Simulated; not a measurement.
In+, 48 electrons, occupied as [Kr] 4d10 5s1.5 6s0.5 (fractional occupations, a model configuration). Calculated with a radial shooting solver on a logarithmic mesh with Libxc functionals: scalar-relativistic Kohn-Sham, AM05, spin-polarised, spherical densities, finite nucleus; open shells are filled with parallel spins first (spin-orbit coupling, left out, can overturn this in heavy ions); Fermi nuclear charge, rms radius 4.6156 fm.

Radial electron density D(r) = 4 pi r^2 rho(r):

```
   r/bohr * D(r) (the largest magnitude, 78.5, reaches the edge; | marks zero)
 0.001398 | *
  0.00191 |  *
  0.00261 |    *
 0.003565 |       *
  0.00487 |            *
 0.006654 |                   *
  0.00909 |                           *
  0.01242 |                                    *
  0.01697 |                                          *
  0.02318 |                                           *
  0.03192 |                                       *
  0.04361 |                                     *
  0.05957 |                                            *
  0.08138 |                                                      *
   0.1112 |                                                    *
   0.1519 |                                        *
   0.2075 |                                        *
   0.2835 |                                             *
   0.3873 |                              *
   0.5291 |              *
   0.7228 |              *
   0.9875 |            *
    1.349 |      *
    1.843 | *
    2.518 |*
     3.44 *
    4.699 *
     6.42 *
    8.771 *
    11.98 *
```

D(r) has 5 maxima, at r = 0.0209, 0.0918, 0.272, 0.809, 5.30 bohr, and minima at 0.0409, 0.178, 0.592, 5.01 bohr, inside which lie 1.99, 11.20, 28.96, 47.61 electrons.

Run time: the run behind this needed 0.27 s (wall time) on one thread (processor not recorded).
